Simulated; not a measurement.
Start from `COB(N)OC` and change one atom or group to get `COB(Br)OC`.

PBE0-D4/def2-TZVP geometries, multiplicity 1. Each molecule was computed in one conformer, which needn't be the lowest.

Scalar relativity is left out up to krypton. Spin–orbit coupling is left out; it splits and shifts lone-pair levels of the heavy atoms by tenths of an eV.

| property | `COB(N)OC` |
| --- | --- |
| HOMO energy (B3LYP/def2-TZVPP) / eV | -7.07 |
| HOMO energy (ωB97M-V/def2-TZVPP) / eV | -9.71 |
| HOMO–LUMO gap (B3LYP/def2-TZVPP) / eV | 7.66 |
| zero-point energy (PBE0-D4/def2-TZVP) / kJ/mol | 307.4 |
| size of the dipole moment (PBE/def2-TZVPP) / D | 1.61 |
| ideal-gas entropy at 298 K and 1 bar (rigid rotor, harmonic PBE0-D4/def2-TZVP) / J/(mol·K) | 366 |

**Question.** What does the change do to each property? (Best estimate.)

**Answer.** The calculation gave: 
```
                                                                                  property  `COB(Br)OC`  shift
                                                       HOMO energy (B3LYP/def2-TZVPP) / eV        -7.91  -0.84
                                                     HOMO energy (ωB97M-V/def2-TZVPP) / eV       -10.47  -0.76
                                                     HOMO–LUMO gap (B3LYP/def2-TZVPP) / eV         8.44   0.78
                                            zero-point energy (PBE0-D4/def2-TZVP) / kJ/mol        238.9  -68.5
                                            size of the dipole moment (PBE/def2-TZVPP) / D         2.45   0.84
ideal-gas entropy at 298 K and 1 bar (rigid rotor, harmonic PBE0-D4/def2-TZVP) / J/(mol·K)          382     16
```

With PBE0 the HOMO falls by 0.89 eV and the LUMO falls by 0.17 eV, so the gap widens by about 0.72 eV. PBE moves the HOMO by -1.03 eV and ωB97M-V by -0.76 eV. The zero-point energy changes by -68.5 kJ/mol with -6 modes. Dipoles are sizes alone; their direction can turn.

B3LYP here is the variant with VWN-RPA as its local correlation; programs differ in this.

Positive LUMOs are unbound, so they and the gaps depend on the basis.

Wall times of runs on species here (12 to 14 atoms): PBE0-D4/def2-TZVPP single point (2 runs), 2 to 3.2 s each on 2 to 8 threads, plus one NVIDIA H100 GPU for one of the runs; B97M-V/def2-TZVPP single point (2 runs), 6 to 6.5 s each on 2 to 8 threads, plus one NVIDIA H100 GPU for one of the runs; PBE0-D4/def2-TZVP relaxation (2 runs), 64 to 76 s each on 2 to 8 threads, plus one NVIDIA H100 GPU for one of the runs; PBE0-D4/def2-TZVP vibrational analysis (2 runs), 2.2 to 2.3 min each on 2 to 8 threads, plus one NVIDIA H100 GPU for one of the runs. The processor was Arm Neoverse V1 (where recorded). Some hosts and some GPUs were shared, and the program was a development build.
